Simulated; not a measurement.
Results of a calculation; reference values are marked as such.
Ho2+, 65 electrons, occupied as [Xe] 4f11. Code: a radial shooting solver on a logarithmic mesh with Libxc functionals. Model: scalar-relativistic Kohn-Sham, exchange-only r2SCAN, spin-polarised, spherical densities, finite nucleus; open shells are filled with parallel spins first (spin-orbit coupling, left out, can overturn this in heavy ions); meta-GGA in the generalised Kohn-Sham scheme; Fermi nuclear charge, rms radius 5.2022 fm.

Unscreened Slater integrals over Kohn-Sham orbitals (hartree). They are taken over the spin-up orbitals. Empty in this configuration: 6s.

\begin{tabular}{lr}
integral & value \\ \hline
F0(4f,4f) & 1.1420 \\
F2(4f,4f) & 0.52931 \\
F4(4f,4f) & 0.32964 \\
F6(4f,4f) & 0.23649 \\
F0(4f,5p) & 0.71939 \\
F2(4f,5p) & 0.24568 \\
G2(4f,5p) & 0.13308 \\
G4(4f,5p) & 0.10087 \\
F0(4f,5s) & 0.81342 \\
G3(4f,5s) & 0.15465 \\
F0(4f,6s) & 0.33657 \\
G3(4f,6s) & 0.013209 \\
F0(5p,5p) & 0.60147 \\
F2(5p,5p) & 0.32351 \\
F0(5p,5s) & 0.64593 \\
G1(5p,5s) & 0.43049 \\
F0(5p,6s) & 0.32030 \\
G1(5p,6s) & 0.025599 \\
F0(5s,5s) & 0.70480 \\
F0(5s,6s) & 0.32567 \\
G0(5s,6s) & 0.013912 \\
F0(6s,6s) & 0.25869 \\
\end{tabular}

Derived for the open shells (J is the average intra-shell exchange parameter used in DFT+U). 4f: F4/F2 = 0.623, F6/F2 = 0.447, J = (286 F2 + 195 F4 + 250 F6)/6435 = 0.04270 hartree.

Cost: the run behind this took 0.39 s of wall time on one thread (processor not recorded).
